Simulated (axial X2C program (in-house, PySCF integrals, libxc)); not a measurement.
**Ionising AtCl**

All values come from calculations with an in-house all-electron X2C program for linear molecules (integrals from PySCF), spin-free (one-electron X2C) or two-component (2c: spin–orbit coupling with atomic mean-field Coulomb and Gaunt terms, which also bring small scalar terms), in Dyall basis sets with cores contracted in-house; open shells are unrestricted.

Basis sets: At dyall-cv3z, Cl dyall-av3z.

| Hamiltonian | level | AtCl state | Re (Å) | ωe (cm⁻¹) | De (eV) |
| --- | --- | --- | --- | --- | --- |
| spin-free | PBE0 | M_S = 0, Λ = 0 | 2.409 | 368.1 | 2.34 |
| 2c | PBE0 | Ω = 0 | 2.477 | 320.2 | 2.04 |

Adiabatic ionisation energy (minimum to minimum, no zero-point term) and constants of AtCl⁺:

```tsv
Hamiltonian	level	AtCl⁺ state	IE (eV)	Re (Å)	ωe (cm⁻¹)	De (eV)	fragments
spin-free	PBE0	M_S = 1/2, Λ = 1	9.80	2.326	418.3	2.50	At+ + Cl
2c	PBE0	Ω = 3/2	9.06	2.374	380.5	n/a	At+ + Cl
```

(1) Add the zero-point terms to the ionisation energy at PBE0, 2c, and say whether the electron removed was bonding.

Each entry is the lowest single determinant of a limited PBE0 search at one distance. De goes to single-determinant-based atoms at the same level (for ions the charge split of lowest energy) and is withheld (n/a) where an atom does not fit its ground term or J level. Main or longest-lived isotopes. Some light 2c atoms are not at their ground J level, so De misses part of their lowering (0.04 eV or less). The functionals have no current term, which raises determinants with orbital currents.

## Answers

(1) IE0 = IE + (ωe⁺ − ωe)/2 = 9.06 + (0.004) = 9.06 eV. Re changes by -0.103 Å, so the bond shortens, as on loss of an antibonding or a polarising non-bonding electron.

Run times: 4 timed runs behind this (inputs of 2 atoms) took 5.7 to 21 s of wall time each, on one thread of Arm Neoverse V1 or Intel Xeon Platinum 8488C (Sapphire Rapids). The hosts were shared with other jobs, which can slow a run.
